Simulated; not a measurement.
Geometry optimisation, RKS PBE0-D4/6-31G* in the program.

The input (input.yaml):

```yaml
crystal:
  periodic: [false, false, false]
  atoms:
    - { symbol: B, position_ang: [0.142327, -0.41917, -0.435411] }
    - { symbol: H, position_ang: [0.077241, 0.01092, 1.923434] }
    - { symbol: Cl, position_ang: [1.52028, 0.618826, -0.796472] }
    - { symbol: F, position_ang: [-1.065674, 0.122149, -0.503249] }
    - { symbol: O, position_ang: [0.331983, -1.744798, -0.1608] }
    - { symbol: Al, position_ang: [-0.606116, -3.195941, -0.068446] }
    - { symbol: H, position_ang: [0.240374, -4.52127, 0.098418] }
    - { symbol: H, position_ang: [-2.185393, -3.101652, -0.145604] }
    - { symbol: H, position_ang: [0.296479, -0.644864, 1.76853] }
basis:
  gaussian: { orbitals: "6-31G*" }
hamiltonian:
  xc: pbe0
  dispersion: d4
relax:
  f_tol: 0.03
  max_steps: 50
```

Launched with:

```bash
$ dft run input.yaml --threads 2 --pin off --max-ram 3072MiB --backend cpu --events-out ev --progress --plain --runs-dir out
```

**Question.** Where does it end, and by what steps?

**Answer.** It did not converge within its limit. After 49 steps the energy has fallen by 0.288 eV; Cl3 moved furthest, 1.78 Å.

| step | energy less start (eV) | largest force component (eV/Å) | accepted |
| --- | --- | --- | --- |
| 0 | 0.0000 | 1.373 | yes |
| 2 | -0.1849 | 0.359 | yes |
| 4 | -0.2055 | 0.158 | yes |
| 6 | -0.2079 | 0.087 | yes |
| 8 | -0.2084 | 0.121 | yes |
| 10 | -0.2112 | 0.066 | yes |
| 12 | -0.2038 | 0.414 | no |
| 14 | -0.2127 | 0.165 | yes |
| 16 | -0.2181 | 0.165 | yes |
| 18 | -0.2216 | 0.124 | yes |
| 20 | -0.2240 | 0.071 | yes |
| 22 | -0.2283 | 0.135 | yes |
| 24 | -0.2321 | 0.131 | yes |
| 26 | -0.2364 | 0.324 | yes |
| 28 | -0.2478 | 0.246 | yes |
| 30 | -0.2324 | 0.812 | no |
| 32 | -0.2622 | 0.346 | yes |
| 34 | -0.2743 | 0.290 | yes |
| 36 | -0.2793 | 0.171 | yes |
| 38 | -0.2829 | 0.034 | yes |
| 40 | -0.2814 | 0.198 | no |
| 42 | -0.2855 | 0.044 | yes |
| 44 | -0.2864 | 0.081 | yes |
| 46 | -0.2873 | 0.070 | yes |
| 48 | -0.2879 | 0.085 | yes |
| 49 | -0.2884 | 0.118 | yes |

```xyz
9
Properties=species:S:1:pos:R:3
B 0.360 -0.240 -0.835
H -0.348 -0.647 2.285
Cl 0.963 0.201 -2.439
F 0.362 0.712 0.095
O -0.069 -1.462 -0.569
Al -0.541 -3.025 -0.049
H 0.607 -3.966 0.506
H -2.077 -3.385 -0.200
H -0.506 -1.063 2.886
```

The run took 2.1 min on 2 threads of Arm Neoverse V2 (shared host), peak memory 0.19 GiB.
